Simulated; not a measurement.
These are the eigenvalues of the occupied orbitals of an atom or ion with whole-number occupations (Ry). Calculated with a radial shooting solver on a logarithmic mesh with Libxc functionals: non-relativistic Kohn-Sham, PBE, spin-polarised, spherical densities, point nucleus.

orbital  eigenvalue
1s down   -6659.372
1s up     -6659.370
2s up     -1212.444
2s down   -1212.392
2p up     -1173.535
2p down   -1173.506
3s up     -363.4073
3s down   -362.4943
3p up     -344.7601
3p down   -343.9380
3d up     -310.0035
3d down   -309.4244
4s up     -145.7423
4s down   -144.8669
4p up     -137.2795
4p down   -136.3956
4d up     -121.7437
4d down   -120.8161
4f up     -101.1130

Which element is it, and in what charge state? The configuration may be excited. Open shells, if any, are filled with parallel spins first.

Answer. Z = 87, francium, charge +34: Fr34+ in [Kr] 4d10 4f7. The list shows which subshells hold electrons but not how many an open one holds; the 1s level, -3329.7 hartree, gives Z - s = 81.6 by -(Z - s)^2/2, which with screening narrows Z to a few neighbours, and the depths of the outer levels then fix element, charge and occupations together.

Run time: the calculation behind this needed 0.12 s of wall time on one thread (processor not recorded).
